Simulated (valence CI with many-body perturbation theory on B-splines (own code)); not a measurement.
**E1 transitions of At LXXVIII**

Level of theory: valence CI with perturbative core correlation (CI+MBPT): six valence electrons over a frozen Dirac-Fock core [He], a basis of 9 s, 9 p, 8 d, 6 f, 3 g, 1 h functions for each j, with the one-electron correlation potential Σ1 (screened to all orders), the two-electron term Σ2, the three-electron term Σ3, Breit, model QED; selected single and double excitations, second order for the rest, scaled by the run's own slope (own B-spline code, finite nucleus).

No measured spectrum was set against this ion. As an estimate, large intervals hold to a few tenths of a per cent, small ones and those within an open d or f shell to about a per cent. Among the levels kept, up to 1900 cm⁻¹ of a level comes from second order outside the variational space, and about a tenth of that is noise between levels of different J, which matters for small intervals.

Lines 51 to 100 of 227 in falling wavelength, among levels below 120000 × 10³ cm⁻¹, chosen from the strongest by gf and those to the six lowest levels. Wavelengths and rates use the calculated energies. Electric multipoles are in the length gauge with retardation, E1 and E2 with the static RPA response of the core. Weak lines are less certain than strong ones. Lines between different terms over intervals too small for the method are left out, as are lines whose strength nearly cancels. The highest levels of a list are the least certain.

Levels are named by their leading jj configuration (3d3/2^4 stands for four electrons in 3d with j = 3/2), which in mixed levels can hold well under half, so a name can repeat and another be missing. Letters in brackets count levels of one name in rising energy.

| λ vac (nm) | Upper | Lower | A (s⁻¹) | log gf | Branch % |
| --- | --- | --- | --- | --- | --- |
| 3.436 | (2s^2 2p1/2^2 2p3/2 3d5/2) J=3 | (2s^2 2p1/2^2 2p3/2 3p3/2) J=3 | 5.54e+10 | -1.16 | 0.0 |
| 3.302 | (2s 2p1/2^2 2p3/2^2 3p1/2) J=2 [a] | (2s^2 2p1/2 2p3/2^2 3p1/2) J=2 [b] | 1.04e+10 | -2.07 | 0.0 |
| 3.301 | (2s 2p1/2^2 2p3/2^2 3p1/2) J=3 | (2s^2 2p1/2 2p3/2^2 3p1/2) J=2 [b] | 1.36e+10 | -1.81 | 0.0 |
| 3.294 | (2s^2 2p1/2^2 2p3/2 3d5/2) J=1 | (2s^2 2p1/2^2 2p3/2 3p3/2) J=1 | 1.61e+11 | -1.10 | 0.0 |
| 2.985 | (2s 2p1/2^2 2p3/2^2 3s) J=3 | (2s^2 2p1/2 2p3/2^2 3s) J=3 | 2.30e+10 | -1.67 | 0.0 |
| 2.888 | (2s 2p1/2^2 2p3/2^2 3p1/2) J=2 [a] | (2s^2 2p1/2 2p3/2^2 3p1/2) J=3 | 6.42e+09 | -2.40 | 0.0 |
| 2.887 | (2s 2p1/2^2 2p3/2^2 3p1/2) J=3 | (2s^2 2p1/2 2p3/2^2 3p1/2) J=3 | 2.53e+10 | -1.66 | 0.0 |
| 2.883 | (2s 2p1/2^2 2p3/2^2 3p1/2) J=1 [a] | (2s^2 2p1/2 2p3/2^2 3p1/2) J=0 | 2.35e+10 | -2.06 | 0.0 |
| 2.822 | (2s 2p1/2^2 2p3/2^2 3s) J=3 | (2s^2 2p1/2 2p3/2^2 3s) J=2 [a] | 2.33e+10 | -1.71 | 0.0 |
| 2.809 | (2s 2p1/2^2 2p3/2^2 3s) J=2 [a] | (2s^2 2p1/2 2p3/2^2 3s) J=2 [b] | 1.98e+10 | -1.93 | 0.0 |
| 2.787 | (2s 2p1/2^2 2p3/2^2 3p1/2) J=2 [a] | (2s^2 2p1/2 2p3/2^2 3p1/2) J=2 [a] | 2.84e+10 | -1.78 | 0.0 |
| 2.786 | (2s 2p1/2^2 2p3/2^2 3p1/2) J=3 | (2s^2 2p1/2 2p3/2^2 3p1/2) J=2 [a] | 2.16e+10 | -1.75 | 0.0 |
| 2.739 | (2s 2p1/2^2 2p3/2^2 3p1/2) J=2 [a] | (2s^2 2p1/2 2p3/2^2 3p1/2) J=1 [a] | 4.53e+10 | -1.59 | 0.0 |
| 2.684 | (2s 2p1/2^2 2p3/2^2 3s) J=2 [a] | (2s^2 2p1/2 2p3/2^2 3s) J=1 [a] | 3.32e+10 | -1.75 | 0.0 |
| 2.602 | (2s 2p1/2^2 2p3/2^2 3s) J=2 [a] | (2s^2 2p1/2 2p3/2^2 3s) J=2 [a] | 1.80e+09 | -3.04 | 0.0 |
| 2.596 | (2s 2p1/2^2 2p3/2^2 3s) J=1 [a] | (2s^2 2p1/2 2p3/2^2 3s) J=1 [b] | 5.11e+10 | -1.81 | 0.0 |
| 2.577 | (2s 2p1/2^2 2p3/2^2 3s) J=1 [a] | (2s^2 2p1/2 2p3/2^2 3s) J=0 | 1.20e+10 | -2.45 | 0.0 |
| 2.525 | (2s 2p1/2^2 2p3/2^3) J=2 | (2s^2 2p1/2 2p3/2^3) J=2 | 5.58e+10 | -1.57 | 0.1 |
| 2.521 | (2s 2p1/2^2 2p3/2^2 3p1/2) J=1 [a] | (2s^2 2p1/2 2p3/2^2 3p1/2) J=1 [b] | 5.93e+10 | -1.77 | 0.0 |
| 2.515 | (2s 2p1/2^2 2p3/2^2 3p1/2) J=0 | (2s^2 2p1/2 2p3/2^2 3p1/2) J=1 [b] | 1.45e+11 | -1.86 | 0.3 |
| 2.454 | (2s 2p1/2^2 2p3/2^2 3p1/2) J=1 [b] | (2s^2 2p1/2 2p3/2^2 3p1/2) J=2 [b] | 4.48e+10 | -1.92 | 0.0 |
| 2.447 | (2s 2p1/2^2 2p3/2^2 3p1/2) J=2 [b] | (2s^2 2p1/2 2p3/2^2 3p1/2) J=2 [b] | 1.64e+10 | -2.13 | 0.0 |
| 2.435 | (2s 2p1/2^2 2p3/2^3) J=2 | (2s^2 2p1/2 2p3/2^3) J=1 | 6.41e+10 | -1.55 | 0.2 |
| 2.427 | (2s 2p1/2 2p3/2^4) J=1 | (2s^2 2p3/2^4) J=0 | 7.40e+10 | -1.71 | 0.1 |
| 2.368 | (2s 2p1/2^2 2p3/2^2 3s) J=0 | (2s^2 2p1/2 2p3/2^2 3s) J=1 [b] | 9.18e+10 | -2.11 | 0.0 |
| 2.262 | (2s 2p1/2^2 2p3/2^2 3s) J=1 [b] | (2s^2 2p1/2 2p3/2^2 3s) J=2 [b] | 6.50e+10 | -1.83 | 0.0 |
| 2.212 | (2s 2p1/2^2 2p3/2^2 3p1/2) J=2 [b] | (2s^2 2p1/2 2p3/2^2 3p1/2) J=3 | 1.22e+11 | -1.35 | 0.0 |
| 2.183 | (2s 2p1/2^2 2p3/2^2 3s) J=2 [b] | (2s^2 2p1/2 2p3/2^2 3s) J=3 | 9.28e+10 | -1.48 | 0.1 |
| 2.181 | (2s 2p1/2^2 2p3/2^2 3s) J=1 [b] | (2s^2 2p1/2 2p3/2^2 3s) J=1 [a] | 2.15e+10 | -2.34 | 0.0 |
| 2.157 | (2s 2p1/2^2 2p3/2^2 3p1/2) J=1 [b] | (2s^2 2p1/2 2p3/2^2 3p1/2) J=2 [a] | 5.30e+10 | -1.96 | 0.0 |
| 2.152 | (2s 2p1/2^2 2p3/2^2 3p1/2) J=2 [b] | (2s^2 2p1/2 2p3/2^2 3p1/2) J=2 [a] | 1.75e+10 | -2.22 | 0.0 |
| 2.128 | (2s 2p1/2^2 2p3/2^2 3p1/2) J=1 [b] | (2s^2 2p1/2 2p3/2^2 3p1/2) J=1 [a] | 2.52e+10 | -2.29 | 0.0 |
| 2.126 | (2s 2p1/2^2 2p3/2^2 3s) J=1 [b] | (2s^2 2p1/2 2p3/2^2 3s) J=2 [a] | 5.54e+09 | -2.95 | 0.0 |
| 2.094 | (2s 2p1/2^2 2p3/2^2 3s) J=2 [b] | (2s^2 2p1/2 2p3/2^2 3s) J=2 [a] | 2.07e+10 | -2.17 | 0.0 |
| 2.087 | (2s 2p1/2^2 2p3/2^3) J=1 | (2s^2 2p1/2 2p3/2^3) J=2 | 1.62e+11 | -1.50 | 0.2 |
| 2.071 | (2p1/2^2 2p3/2^4) J=0 | (2s 2p1/2 2p3/2^4) J=1 | 5.08e+11 | -1.49 | 0.3 |
| 2.025 | (2s 2p1/2^2 2p3/2^3) J=1 | (2s^2 2p1/2 2p3/2^3) J=1 | 4.03e+10 | -2.13 | 0.0 |
| 1.357 | (2s^2 2p1/2^2 2p3/2 3d3/2) J=2 | (2s^2 2p1/2^2 2p3/2 3p1/2) J=2 | 2.00e+12 | -0.56 | 0.7 |
| 1.356 | (2s^2 2p1/2^2 2p3/2 3d3/2) J=2 | (2s^2 2p1/2^2 2p3/2 3p1/2) J=1 | 2.05e+12 | -0.55 | 0.7 |
| 1.355 | (2s^2 2p1/2^2 2p3/2 3p3/2) J=1 | (2s^2 2p1/2^2 2p3/2 3s) J=1 | 4.82e+12 | -0.40 | 56.5 |
| 1.344 | (2s^2 2p1/2^2 2p3/2 3d3/2) J=3 | (2s^2 2p1/2^2 2p3/2 3p1/2) J=2 | 4.16e+12 | -0.10 | 4.7 |
| 1.341 | (2s^2 2p1/2^2 2p3/2 3p3/2) J=3 | (2s^2 2p1/2^2 2p3/2 3s) J=2 | 6.09e+12 | 0.06 | 70.8 |
| 1.339 | (2s^2 2p1/2^2 2p3/2 3p3/2) J=1 | (2s^2 2p1/2^2 2p3/2 3s) J=2 | 1.05e+12 | -1.07 | 12.3 |
| 1.336 | (2s^2 2p1/2^2 2p3/2 3d3/2) J=1 | (2s^2 2p1/2^2 2p3/2 3p1/2) J=2 | 7.45e+11 | -1.22 | 0.1 |
| 1.335 | (2s^2 2p1/2^2 2p3/2 3d3/2) J=1 | (2s^2 2p1/2^2 2p3/2 3p1/2) J=1 | 3.51e+12 | -0.55 | 0.5 |
| 1.326 | (2s^2 2p1/2^2 2p3/2 3d3/2) J=0 | (2s^2 2p1/2^2 2p3/2 3p1/2) J=1 | 4.35e+12 | -0.94 | 99.0 |
| 1.305 | (2s^2 2p1/2^2 2p3/2 3p3/2) J=2 | (2s^2 2p1/2^2 2p3/2 3s) J=1 | 3.41e+12 | -0.36 | 41.9 |
| 1.291 | (2s^2 2p1/2^2 2p3/2 3p3/2) J=2 | (2s^2 2p1/2^2 2p3/2 3s) J=2 | 3.38e+12 | -0.37 | 41.5 |
| 1.262 | (2s^2 2p1/2^2 2p3/2 3p3/2) J=0 | (2s^2 2p1/2^2 2p3/2 3s) J=1 | 7.50e+12 | -0.75 | 52.8 |
| 1.114 | (2s^2 2p1/2^2 2p3/2 3d5/2) J=2 | (2s^2 2p1/2^2 2p3/2 3p1/2) J=2 | 7.72e+09 | -3.14 | 0.0 |

Cost: the calculation behind this took 5.1 min on one thread of Intel Xeon at 2.3 GHz. The host was shared with other jobs.
